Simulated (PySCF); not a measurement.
F3S, charge -1, singlet, at a GFN2-xTB geometry (a state made from the parent by changing its charge); MP2/def2-TZVP run with PySCF.

Input for PySCF:
```python
from pyscf import gto, scf, mp

mol = gto.Mole()
mol.atom = '''
    F     1.71325357   -0.67410845    0.10089376
    S     0.19449596    0.33154171    0.05171025
    F    -1.41601136    1.18079348   -0.02186657
    F    -0.64301281   -1.09609250   -0.17095651
'''
mol.basis = 'def2-tzvp'
mol.charge = -1
mol.verbose = 4
mol.build()

mf = scf.RHF(mol)
mf.kernel()

pt = mp.MP2(mf, frozen=8)
pt.kernel()
print('E(MP2) = %.10f' % pt.e_tot)
mf.analyze()
```

Output, abridged:

```
PySCF version 2.14.0

[INPUT] verbose = 4
[INPUT] num. atoms = 4
[INPUT] num. electrons = 44
[INPUT] charge = -1
[INPUT] spin (= nelec alpha-beta = 2S) = 0
[INPUT] symmetry False subgroup None
[INPUT] Mole.unit = angstrom
[INPUT] Symbol           X                Y                Z      unit          X                Y                Z       unit  Magmom
[...]
nuclear repulsion = 176.625242505771
number of shells = 46
number of NR pGTOs = 201
number of NR cGTOs = 130
basis = def2-tzvp
ecp = {}

******** <class 'pyscf.scf.hf.RHF'> ********
method = RHF
initial guess = minao
damping factor = 0
level_shift factor = 0
DIIS = <class 'pyscf.scf.diis.CDIIS'>
diis_start_cycle = 1
diis_space = 8
diis_damp = 0
SCF conv_tol = 1e-09
SCF conv_tol_grad = None
SCF max_cycles = 50
direct_scf = True
direct_scf_tol = 1e-13
Set gradient conv threshold to 3.16228e-05
Initial guess from minao.
init E= -695.631306095787
[...]
cycle= 1 E= -695.845353870663  delta_E= -0.214  |g|= 0.808  |ddm|= 1.76
[...]
cycle= 2 E= -695.906584870904  delta_E= -0.0612  |g|= 0.597  |ddm|= 0.678
[...]
cycle= 3 E= -695.956583621878  delta_E= -0.05  |g|= 0.0397  |ddm|= 0.264
[...]
cycle= 4 E= -695.957224335572  delta_E= -0.000641  |g|= 0.011  |ddm|= 0.0494
[...]
cycle= 5 E= -695.957272198129  delta_E= -4.79e-05  |g|= 0.00349  |ddm|= 0.0138
[...]
cycle= 6 E= -695.957276827614  delta_E= -4.63e-06  |g|= 0.0014  |ddm|= 0.00443
[...]
cycle= 7 E= -695.957277783678  delta_E= -9.56e-07  |g|= 0.000567  |ddm|= 0.00203
[...]
cycle= 8 E= -695.957277965882  delta_E= -1.82e-07  |g|= 0.000143  |ddm|= 0.000976
[...]
cycle= 9 E= -695.957277981708  delta_E= -1.58e-08  |g|= 2.75e-05  |ddm|= 0.000339
[...]
cycle= 10 E= -695.957277982236  delta_E= -5.28e-10  |g|= 7.24e-06  |ddm|= 5.57e-05
[...]
Extra cycle  E= -695.957277982263  delta_E= -2.66e-11  |g|= 3.47e-06  |ddm|= 8.06e-06
converged SCF energy = -695.957277982263

******** <class 'pyscf.mp.mp2.RMP2'> ********
nocc = 14, nmo = 122
frozen orbitals 8
E(RMP2) = -696.919428524359  E_corr = -0.962150542096297
E(SCS-RMP2) = -696.893567607646  E_corr = -0.936289625383241
E_corr(same-spin) = -0.251874259768056
E_corr(oppo-spin) = -0.710276282328241
E(MP2) = -696.9194285244
**** SCF Summaries ****
Total Energy =                        -695.957277982262667
Nuclear Repulsion Energy =             176.625242505770700
One-electron Energy =                -1331.056347667305999
Two-electron Energy =                  458.473827179272632
Two-electron Coulomb Energy =          513.985184030509913
DFT Exchange-Correlation Energy =      -55.511356851237281
HOMO-LUMO gap [eV] =                    13.201014663164408
**** MO energy ****
[...]
 ** Mulliken pop on meta-lowdin orthogonal AOs  **
 ** Mulliken pop  **
 ** Mulliken atomic charges  **
charge of    0F =     -0.67239
charge of    1S =      0.83339
charge of    2F =     -0.67239
charge of    3F =     -0.48861

WARN: System has nonzero charge -1; the dipole moment is origin-dependent.
Location of origin: [0. 0. 0.]

Dipole moment(X, Y, Z, Debye):  0.16928,  0.28856,  0.04501
```
